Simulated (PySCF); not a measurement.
Predicted microwave data (PBE0/def2-SVPD in PySCF (dipole) on a GFN2-xTB geometry, gas phase) for one isomer of C7H10O:

```
Rotational constants : A = 4054, B = 1558, C = 1488 MHz
Dipole components    : |μa| = 0.72 D, |μb| = 0.67 D, |μc| = 1.39 D
Inertial defect      : -109.49 u·Å²
κ                    : -0.95
```

Question: Which candidate fits, each taken in the one conformer that was computed?
A. `[CH2:1]=[C:2]([CH3:3])[C@@H:4]1[CH:5]=[CH:6][CH2:7][O:8]1` with C1–C2–C4–C5 -110°
B. `[CH2:1]=[CH:2][CH2:3][C:4](=[CH2:5])[C:6]([CH3:7])=[O:8]` with C1–C2–C3–C4 -130°, C2–C3–C4–C5 -103°, C3–C4–C6–C7 7°
C. `[CH:1]#[C:2][CH2:3][C:4](=[O:5])[CH:6]([CH3:7])[CH3:8]` with C2–C3–C4–O5 -119°, C3–C4–C6–C7 101°
D. `[CH2:1]=[CH:2]/[CH:3]=[C:4]1\[CH2:5][C@H:6]1[CH2:7][OH:8]` with C1–C2–C3–C4 179°, C5–C6–C7–O8 -79°, C6–C7–O8–H -56°

Answer: A. It is C=C(C)[C@@H]1C=CCO1, a near-prolate asymmetric top, point group C1. The candidates at the same level (rigid rotor, commonest isotopes):

| SMILES | A (MHz) | B (MHz) | C (MHz) | μa (D) | μb (D) | μc (D) | Δ (u·Å²) | point group | rotor |
| --- | --- | --- | --- | --- | --- | --- | --- | --- | --- |
| C=CCC(=C)C(C)=O | 3057 | 1528 | 1134 | 2.80 | 0.60 | 1.18 | -50.28 | C1 | asymmetric top |
| C#CCC(=O)C(C)C | 2940 | 1393 | 1257 | 0.48 | 1.68 | 1.90 | -132.66 | C1 | asymmetric top |
| C=C/C=C1\C[C@H]1CO | 7444 | 799.1 | 758.0 | 0.38 | 0.06 | 1.43 | -33.60 | C1 | near-prolate asymmetric top |
| C=C(C)[C@@H]1C=CCO1 | 4054 | 1558 | 1488 | 0.72 | 0.67 | 1.39 | -109.49 | C1 | near-prolate asymmetric top |

`C=C/C=C1\C[C@H]1CO` has A 84 % too high; `C#CCC(=O)C(C)C` has A 27 % too low; `C=CCC(=C)C(C)=O` has A 25 % too low. No structure here is proved a minimum.

Run times: 4 timed runs behind this (TDDFT PBE0/def2-SVPD; inputs of 18 atoms) took 41 s to 1.9 min of wall time each, on one thread of various AMD EPYC, Arm Neoverse and Intel Xeon processors (where recorded). Some hosts were shared with other jobs.
